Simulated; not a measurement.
Reactions of `F[SiH](Cl)[SiH](F)Cl`.

Isolated molecules relaxed with PBE0-D4/def2-TZVP; ΔE leaves out vibrations. CBS: MP2 limit from def2 TZ/QZ plus the TZ coupled-cluster correction, frozen cores. This one scheme is used for every species, atoms too. Functionals use def2-TZVPP. Open shells (•) are unrestricted, without spin–orbit coupling. Spin–orbit coupling would lower the free atoms: a little for Cl, F, Si. Bonds to Ge, Se are less sure, by a few kJ/mol each and by 10 to 20 or more in all where they break to atoms, as the def2 sets lack core-valence functions. Scalar relativity is left out up to krypton. One conformer a species, not always the lowest.

| reaction | CCSD(T)/CBS(def2) (eV) |
| --- | --- |
| `F[Si@H](Cl)[Si@@H](F)Cl` + `S[SiH2]Cl` → `F[SiH](Cl)S[SiH2]Cl` + `F[SiH2]Cl` | -0.89 |
| `F[Si@H](Cl)[Si@@H](F)Cl` + `C[SiH2]O` → `C[SiH](F)Cl` + `O[SiH2][SiH](F)Cl` | -0.18 |
| `F[Si@H](Cl)[Si@@H](F)Cl` + `[SiH3][SiH2][NH][GeH3]` → `F[SiH](Cl)[SiH2][SiH3]` + `F[SiH](Cl)[NH][GeH3]` | ? |
| `F[Si@H](Cl)[Si@@H](F)Cl` → 2 `F[SiH]Cl`• | 3.50 |
| `F[Si@H](Cl)[Si@@H](F)Cl` + `CC(N)=O` → `NC(=O)[SiH](F)Cl` + `C[SiH](F)Cl` | ? |
| `F[Si@H](Cl)[Si@@H](F)Cl` → `F[SiH](F)Cl` + `[SiH]Cl` | 1.68 |
| `F[Si@H](Cl)[Si@@H](F)Cl` + `C[SeH]` → `C[Se][SiH](F)Cl` + `F[SiH2]Cl` | ? |
| `F[Si@H](Cl)[Si@@H](F)Cl` + GeH₄ → `F[SiH](Cl)[GeH3]` + `F[SiH2]Cl` | -0.30 |
| `F[Si@H](Cl)[Si@@H](F)Cl` + NH₃ → `N[SiH](F)Cl` + `F[SiH2]Cl` | -0.97 |
| `F[Si@H](Cl)[Si@@H](F)Cl` → 2 Cl• + 2 F• + 2 H• + 2 Si• | 29.63 |

Task: Fill in the missing values. (An estimate is asked.)

Result: Computed: `F[Si@H](Cl)[Si@@H](F)Cl` + `[SiH3][SiH2][NH][GeH3]` → `F[SiH](Cl)[SiH2][SiH3]` + `F[SiH](Cl)[NH][GeH3]`: -0.62 eV; `F[Si@H](Cl)[Si@@H](F)Cl` + `CC(N)=O` → `NC(=O)[SiH](F)Cl` + `C[SiH](F)Cl`: -0.42 eV; `F[Si@H](Cl)[Si@@H](F)Cl` + `C[SeH]` → `C[Se][SiH](F)Cl` + `F[SiH2]Cl`: -0.90 eV.

Largest T1 diagnostic: 0.014, for `NC(=O)[SiH](F)Cl`.

Wall times of runs on species here (3 to 13 atoms): PBE0-D4/def2-TZVPP single point (21 runs), 0.46 to 13 s each on 2 to 4 threads, plus one NVIDIA H100 GPU for one of the runs; PBE0-D4/def2-TZVP vibrational analysis (15 runs), 7.5 s to 5.1 min each on 2 to 4 threads. They ran on various AMD EPYC and Arm Neoverse processors (where recorded). Some hosts and some GPUs were shared with other jobs. The program was a development build.
